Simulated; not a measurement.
## Redistribution: C2H5F + CHCl2I → CH2FI + C2H4Cl2

Species: C2H5F `CCF`, singlet; CHCl2I (dichloroiodomethane) `ClC(Cl)I`, singlet; CH2FI (fluoroiodomethane) `FCI`, singlet; C2H4Cl2 (1,1-dichloroethane) `CC(Cl)Cl`, singlet. The partners trade CH3 for I; both sit on C, so the bond types are kept.

Shapes, held fixed at every level: PBE0-D4/def2-TZVP. Programs: an electronic-structure code. The zero-point and thermal change to 298 K, harmonic and unscaled (PBE0-D4/def2-TZVP), is +0.7 kJ/mol.

(1) Estimate ΔH(298 K) of this reaction.

## Answers

(1) The highest level, CCSD(T)/def2-TZVPP, gives ΔH(298 K) = -22.1 kJ/mol; the levels span -22.7 to -18.4. The column of differences is taken from that level and isn't an error. No measured value is set beside it here. For atoms past krypton def2 sets carry core potentials with scalar relativity. Outer-core shells of I are correlated, in sets that cover them unevenly.

```
              level                   kind  ΔH(298 K) (kJ/mol)  less CCSD(T)/def2-TZVPP
   SPW92/def2-TZVPP                    LDA               -22.3                     -0.2
BHLYP-D4/def2-TZVPP          global hybrid               -21.1                     +1.0
 PBE0-D4/def2-TZVPP          global hybrid               -22.2                     -0.1
  B2PLYP/def2-TZVPP          double hybrid               -21.1                     +1.0
       MP2/def2-SVP    perturbation theory               -21.1                     +1.0
     MP2/def2-TZVPP    perturbation theory               -18.4                     +3.7
    CCSD/def2-TZVPP  coupled cluster or CI               -22.7                     -0.6
 CCSD(T)/def2-TZVPP  coupled cluster or CI               -22.1                      0.0
```

Run times: 28 timed runs behind this (inputs of 5 to 8 atoms) took 0.4 s to 2 min of wall time each (median 2.7 s), on 2 threads of Arm Neoverse V2 (where recorded). Among them: CCSD(T)/def2-SVP single point (4 runs), 0.75 to 2.6 s each; PBE0-D4/def2-TZVPP single point (4 runs), 0.75 to 3.3 s each; CCSD(T)/def2-TZVPP single point (4 runs), 6 to 77 s each; PBE0-D4/def2-TZVP vibrational analysis (4 runs), 12 s to 2 min each. Each time covers all that its run computed. Some hosts were shared with other jobs. The program was a development build.
